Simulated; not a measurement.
Program: an electronic-structure code.

input.yaml

```yaml
crystal:
  lattice:
    - [8.1, 0.0, 0.0]
    - [0.0, 8.1, 0.0]
    - [0.0, 0.0, 8.1]
  atoms:
    - { symbol: Al, position: [0.50371015, 0.00041634, 0.00157016] }
    - { symbol: Al, position: [0.75090913, 0.25291041, 0.00131841] }
    - { symbol: Al, position: [0.75088332, 0.00055847, 0.24879491] }
    - { symbol: Al, position: [-0.00183357, 0.00035822, 0.00158432] }
    - { symbol: Al, position: [0.25093394, 0.25328394, 0.00163423] }
    - { symbol: Al, position: [0.5032867, 0.50051915, 0.00130933] }
    - { symbol: Al, position: [0.7509629, 0.74789882, 0.00133381] }
    - { symbol: Al, position: [0.25084608, 0.00044066, 0.24862309] }
    - { symbol: Al, position: [0.50330534, 0.25295197, 0.24881949] }
    - { symbol: Al, position: [0.7508877, 0.50045548, 0.2488622] }
    - { symbol: Al, position: [0.50367946, 0.00050729, 0.49601662] }
    - { symbol: Al, position: [0.75090175, 0.25297452, 0.49640506] }
    - { symbol: Al, position: [0.75106566, 0.0004128, 0.74878885] }
    - { symbol: Al, position: [-0.00167046, 0.5005031, 0.00138287] }
    - { symbol: Al, position: [0.25083695, 0.74767349, 0.00146962] }
    - { symbol: Al, position: [-0.0017163, 0.25291309, 0.24872504] }
    - { symbol: Al, position: [0.25090652, 0.50046563, 0.24876227] }
    - { symbol: Al, position: [0.50332178, 0.74796217, 0.24876456] }
    - { symbol: Al, position: [-0.00179624, 0.00044691, 0.49605323] }
    - { symbol: Al, position: [0.25083411, 0.25331913, 0.49597232] }
    - { symbol: Al, position: [0.50337152, 0.5005388, 0.49640016] }
    - { symbol: Al, position: [0.75089322, 0.74802231, 0.49635637] }
    - { symbol: Al, position: [0.50358844, 0.25318903, 0.74880412] }
    - { symbol: Al, position: [0.75086397, 0.50055272, 0.7488872] }
    - { symbol: Al, position: [-0.00172932, 0.74799509, 0.24871324] }
    - { symbol: Al, position: [-0.00167798, 0.50052661, 0.49640175] }
    - { symbol: Al, position: [0.25082158, 0.74768227, 0.49593486] }
    - { symbol: Al, position: [-0.00199676, 0.2533943, 0.74875466] }
    - { symbol: Al, position: [0.25087261, 0.50044079, 0.7487287] }
    - { symbol: Al, position: [0.50363157, 0.74767963, 0.74880651] }
    - { symbol: Al, position: [-0.00177476, 0.74770745, 0.74874874] }
basis:
  ecutwfc: 500.0
kpoints:
  mp_grid: { grid: [2, 2, 2] }
hamiltonian:
  xc: r2scan
  pseudopotentials: { kind: paw, paw: { folder: soft_1 } }
scf:
  occupations: { method: gaussian, width: 0.15 }
  lower_state_search: "off"
  max_iter: 3
neb:
  images: 5
  f_tol: 0.05
  initial_path: idpp
  max_iterations: 8
  final_atoms:
    - { symbol: Al, position: [0.24776283, 0.0, -0.25223717] }
    - { symbol: Al, position: [0.75223717, 0.25223717, 0.0] }
    - { symbol: Al, position: [0.75223717, 0.0, 0.25223717] }
    - { symbol: Al, position: [0.0, 0.0, 0.0] }
    - { symbol: Al, position: [0.24776283, 0.25223717, 0.0] }
    - { symbol: Al, position: [0.5, 0.5, 0.0] }
    - { symbol: Al, position: [0.75223717, 0.74776283, 0.0] }
    - { symbol: Al, position: [0.24776283, 0.0, 0.25223717] }
    - { symbol: Al, position: [0.5, 0.25223717, 0.25223717] }
    - { symbol: Al, position: [0.75230612, 0.5, 0.25230612] }
    - { symbol: Al, position: [0.5, 0.0, 0.5] }
    - { symbol: Al, position: [0.75230612, 0.25230612, 0.5] }
    - { symbol: Al, position: [0.75223717, 0.0, 0.74776283] }
    - { symbol: Al, position: [0.0, 0.5, 0.0] }
    - { symbol: Al, position: [0.24776283, 0.74776283, 0.0] }
    - { symbol: Al, position: [0.0, 0.25230612, 0.25230612] }
    - { symbol: Al, position: [0.24769388, 0.5, 0.25230612] }
    - { symbol: Al, position: [0.5, 0.74776283, 0.25223717] }
    - { symbol: Al, position: [0.0, 0.0, 0.5] }
    - { symbol: Al, position: [0.24769388, 0.25230612, 0.5] }
    - { symbol: Al, position: [0.5, 0.5, 0.5] }
    - { symbol: Al, position: [0.75230612, 0.74769388, 0.5] }
    - { symbol: Al, position: [0.5, 0.25223717, 0.74776283] }
    - { symbol: Al, position: [0.75230612, 0.5, 0.74769388] }
    - { symbol: Al, position: [0.0, 0.74769388, 0.25230612] }
    - { symbol: Al, position: [0.0, 0.5, 0.5] }
    - { symbol: Al, position: [0.24769388, 0.74769388, 0.5] }
    - { symbol: Al, position: [0.0, 0.25230612, 0.74769388] }
    - { symbol: Al, position: [0.24769388, 0.5, 0.74769388] }
    - { symbol: Al, position: [0.5, 0.74776283, 0.74776283] }
    - { symbol: Al, position: [0.0, 0.74769388, 0.74769388] }
  order_check: true
```

Launched with:

```bash
$ dft run input.yaml --threads 4 --pin off --max-ram 10240MiB --backend cpu --events-out ev --progress --plain --runs-dir out
```

Q: What happens when this is run?

A: No converged result was reached.

```
[...]
Error: did not converge after 3 iterations: dr2 = 1.14e-1 (threshold 1.00e-7), under the density mixer `msr1`, which `scf.mixing.algorithm: auto` chose by the deck's other keys (type `scf.mixing.algorithm: msr1` to keep it); raise `scf.max_iter`, which need not help a stalled SCF, or adjust the mixing (`scf.mixing`) or, under a smearing, its width (`scf.occupations.width`, in either direction: another width is another result); this run sums exchange and correlation on more points than the dense …
```

Time and hardware: the run behind this (31 atoms in its input, 3 SCF iterations) lasted 15 s of wall time on 4 threads of Arm Neoverse N1, with a peak memory of 2.2 GiB. The host was shared with other jobs. The program was a development build.
